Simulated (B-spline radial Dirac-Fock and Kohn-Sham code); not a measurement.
Method: relativistic Hartree-Fock (Dirac-Fock) wave functions, averaged over the configuration. Computed with a radial finite-basis atomic code.

Question: This computed X-ray form factor belongs to an atom or ion in its tabulated ground configuration. Which?

| sin θ/λ (Å⁻¹) | f₀ |
| --- | --- |
| 0.06 | 4.000 |
| 0.08 | 4.000 |
| 0.16 | 3.998 |
| 0.2 | 3.997 |
| 0.77 | 3.957 |
| 0.97 | 3.932 |
| 1.21 | 3.896 |
| 1.52 | 3.837 |
| 7.42 | 2.066 |

Answer: Po⁸⁰⁺, with 4 electrons in [He] 2s2. f₀ tends to the number of electrons as s goes to zero, which the first rows give only roughly, and the rate of fall reflects the nuclear charge, 84.

Question: This computed X-ray form factor belongs to an atom or ion in its tabulated ground configuration. Which?

```
sin θ/λ (Å⁻¹)     f₀
          0.1  8.999
         0.25  8.992
         0.35  8.985
          0.7  8.939
            1  8.877
          1.1  8.852
          2.5  8.271
            3  7.979
            6  5.792
```

Answer: Db⁹⁶⁺, with 9 electrons in [He] 2s2 2p5. f₀ tends to the number of electrons as s goes to zero, which the first rows give only roughly, and the rate of fall reflects the nuclear charge, 105.

Question: This computed X-ray form factor belongs to an atom or ion in its tabulated ground configuration. Which?

```
sin θ/λ (Å⁻¹)     f₀
         0.04  7.992
         0.06  7.982
         0.08  7.969
          0.1  7.951
         0.46  7.055
          0.7  6.043
         1.06  4.435
         1.31  3.489
         3.05  1.278
```

Answer: Sc¹³⁺, with 8 electrons in [He] 2s2 2p4. f₀ tends to the number of electrons as s goes to zero, which the first rows give only roughly, and the rate of fall reflects the nuclear charge, 21.

Question: This computed X-ray form factor belongs to an atom or ion in its tabulated ground configuration. Which?

```
sin θ/λ (Å⁻¹)     f₀
         0.15  7.996
         0.25  7.989
          0.4  7.973
          0.5  7.957
          0.7  7.916
          0.9  7.862
          3.5  6.242
            4  5.820
            5  4.974
```

Answer: Ra⁸⁰⁺, with 8 electrons in [He] 2s2 2p4. f₀ tends to the number of electrons as s goes to zero, which the first rows give only roughly, and the rate of fall reflects the nuclear charge, 88.
